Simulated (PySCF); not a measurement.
## Bonding in `CCC(C[SiH3])C[SiH3]`

Species: C5H16Si2.
SMILES with atom numbers: `[CH3:1][CH2:2][CH:3]([CH2:4][SiH3:5])[CH2:6][SiH3:7]` (hydrogens: H8, H9, H10 on C1; H11, H12 on C2; H13 on C3; H14, H15 on C4; H16, H17, H18 on Si5; H19, H20 on C6; H21, H22, H23 on Si7)

Geometry (GFN2-xTB, Å), atoms numbered from 1 in this order:
```xyz
23
C5H16Si2 angstrom
C     -0.9133   -1.7621   -0.5051
C     -0.1585   -0.5492   -1.0345
C      0.2599    0.4699    0.0309
C     -0.9429    1.1241    0.7194
Si    -2.1275    2.0636   -0.4349
C      1.2028   -0.1294    1.0794
Si     2.7930   -0.9173    0.3971
H     -1.8349   -1.4648   -0.0109
H     -1.1714   -2.4244   -1.3287
H     -0.3053   -2.3244    0.1990
H      0.7408   -0.8930   -1.5530
H     -0.7849   -0.0385   -1.7708
H      0.8109    1.2620   -0.4927
H     -0.5618    1.8282    1.4645
H     -1.4920    0.3670    1.2828
H     -1.3522    2.8137   -1.4267
H     -3.0431    1.1486   -1.1217
H     -2.9209    2.9971    0.3689
H      0.6561   -0.8572    1.6822
H      1.4897    0.6701    1.7683
H      3.7312   -1.1000    1.5075
H      3.3878   -0.0302   -0.6056
H      2.5316   -2.2268   -0.2055
```

Bond orders from the PBE0/pcSseg-1 density (PySCF). The structure is a single GFN2-xTB conformer in the gas phase; no vibrational or solvent corrections.

(1) How far do the computed orders between heavy atoms stray from the drawn ones?

(2) Give the Mayer order of every bond, beside its length.

Answers

(1) The largest departure is 0.088, at C4–Si5 (drawn single, 0.912) and C6–Si7 (drawn single, 0.915).

(2) 
| bond | drawn as | length (Å) | Mayer order |
| --- | --- | --- | --- |
| C1–C2 | single | 1.524 | 1.045 |
| C2–C3 | single | 1.532 | 1.024 |
| C3–C4 | single | 1.533 | 1.012 |
| C4–Si5 | single | 1.902 | 0.912 |
| C3–C6 | single | 1.532 | 1.012 |
| C6–Si7 | single | 1.901 | 0.915 |
| C1–H8 | single | 1.087 | 0.963 |
| C1–H9 | single | 1.088 | 0.969 |
| C1–H10 | single | 1.087 | 0.962 |
| C2–H11 | single | 1.093 | 0.944 |
| C2–H12 | single | 1.093 | 0.944 |
| C3–H13 | single | 1.098 | 0.942 |
| C4–H14 | single | 1.094 | 0.948 |
| C4–H15 | single | 1.092 | 0.939 |
| Si5–H16 | single | 1.465 | 0.947 |
| Si5–H17 | single | 1.465 | 0.944 |
| Si5–H18 | single | 1.465 | 0.950 |
| C6–H19 | single | 1.092 | 0.939 |
| C6–H20 | single | 1.094 | 0.947 |
| Si7–H21 | single | 1.465 | 0.950 |
| Si7–H22 | single | 1.465 | 0.947 |
| Si7–H23 | single | 1.465 | 0.943 |

By pair of heavy elements: C–C: lowest C3–C4 and C3–C6 (1.012, 1.533 Å), highest C1–C2 (1.045, 1.524 Å). C–Si: all 2 within 0.02 of one another (0.912 to 0.915). Bonds named together lie within 0.004.

**Question.** Sum the orders of all bonds at each heavy atom with more than one neighbour and set the sums beside the valence in the SMILES.

**Answer.** C1 3.939 (drawn 4), C2 3.957 (drawn 4), C3 3.990 (drawn 4), C4 3.811 (drawn 4), Si5 3.753 (drawn 4), C6 3.813 (drawn 4), Si7 3.755 (drawn 4). Orders between atoms that aren't bonded are not in these sums.

The Mayer order sums products of elements of PS (density times overlap matrix) between the two atoms' basis functions, so it depends on the basis set.

Timing: the PBE0/pcSseg-1 NMR shielding run behind this (23 atoms in its input) needed 33 s of wall time on one thread of Arm Neoverse V2, with a peak memory of 0.96 GiB. The host was shared with other jobs.
